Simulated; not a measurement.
Gas-phase electronic energies from the program, PBE0-D4/def2-TZVP geometries. CBS: MP2 limit from def2 TZ/QZ plus the TZ coupled-cluster correction, frozen cores. For Ga outer-core shells are correlated without core-valence functions, which leaves a few kJ/mol of doubt a bond. Scalar relativity is left out up to krypton. One conformer a species, not always the lowest.

Consider the ligand exchange at the Si–C bond: `[SiH3]C1(Cl)C=C1` + `[OH][Ga]([OH])[F]` → `[OH][Ga]([F])[O][SiH3]` + `ClC1C=C1`.

`[SiH3]C1(Cl)C=C1`:

Z-matrix (Å, degrees):
```
Si
C 1 1.873
H 1 1.484 2 109.9
H 1 1.489 2 108.0 3 119.6
H 1 1.484 2 109.9 3 -120.9
Cl 2 1.835 1 107.8 3 60.4
C 2 1.474 1 127.2 3 -86.3
C 2 1.474 1 127.1 3 -153.0
H 7 1.076 2 144.7 1 71.9
H 8 1.077 2 144.7 1 -71.9
```

`[OH][Ga]([OH])[F]`:

Z-matrix (Å, degrees):
```
Ga
O 1 1.762
F 1 1.743 2 117.8
O 1 1.769 2 123.2 3 180.0
H 2 0.960 1 112.9 3 -180.0
H 4 0.960 1 113.2 2 -179.9
```

`[OH][Ga]([F])[O][SiH3]`:

Cartesian coordinates in Å:
```
O 0.721 -0.484 -2.777
Ga -0.178 -0.212 -1.289
F -1.925 -0.183 -1.332
O 0.632 0.033 0.243
Si 0.233 0.300 1.811
H 0.149 -0.602 -3.540
H -0.565 1.548 1.947
H 1.493 0.434 2.583
H -0.561 -0.834 2.353
```

`ClC1C=C1`:

Cartesian coordinates in Å:
```
Cl -2.065 -0.463 0.469
C -0.486 -0.275 -0.372
C 0.404 0.831 -0.011
C 0.760 -0.347 0.394
H -0.600 -0.656 -1.382
H 0.558 1.896 -0.044
H 1.429 -0.986 0.946
```

```json
{"species": "`[SiH3]C1(Cl)C=C1`", "CCSD(T)/CBS(def2) energy (Eh)": "-865.92181"}
{"species": "`[OH][Ga]([OH])[F]`", "CCSD(T)/CBS(def2) energy (Eh)": "-2175.39098"}
{"species": "`[OH][Ga]([F])[O][SiH3]`", "CCSD(T)/CBS(def2) energy (Eh)": "-2465.70830"}
{"species": "`ClC1C=C1`", "CCSD(T)/CBS(def2) energy (Eh)": "-575.64290"}
```

(1) Work out ΔE.

Largest T1 diagnostic among the species: 0.014.

## Answers

(1) ΔE = (-2465.70830) + (-575.64290) − (-865.92181) − (-2175.39098) = -0.03841 Eh = -100.8 kJ/mol.

From PBE to PBE0 (25 % exact exchange), in def2-TZVPP and without D4, ΔE moves by −8.9 kJ/mol. The D4 term adds +5.1 kJ/mol with B3LYP and +2.7 kJ/mol with PBE0; it sums over pairs of atoms, weighted by their polarisabilities, and B3LYP, whose exchange is more repulsive, gets the larger term.

B3LYP here is the variant with VWN-RPA as its local correlation; programs differ in this.

Wall times of runs on species here (6 to 10 atoms): PBE0-D4/def2-TZVPP single point (4 runs), 2.4 to 5.5 s each; PBE0-D4/def2-TZVP relaxation (4 runs), 18 s to 2.6 min each; CCSD(T)/def2-TZVPP single point (4 runs), 34 s to 1.9 min each; PBE0-D4/def2-TZVP vibrational analysis (3 runs), 76 s to 1.8 min each. They ran on 2 to 4 threads of Arm Neoverse V1 or Intel Xeon Platinum 8488C (where recorded). Some hosts were shared, so the times are rough. The program was a development build.
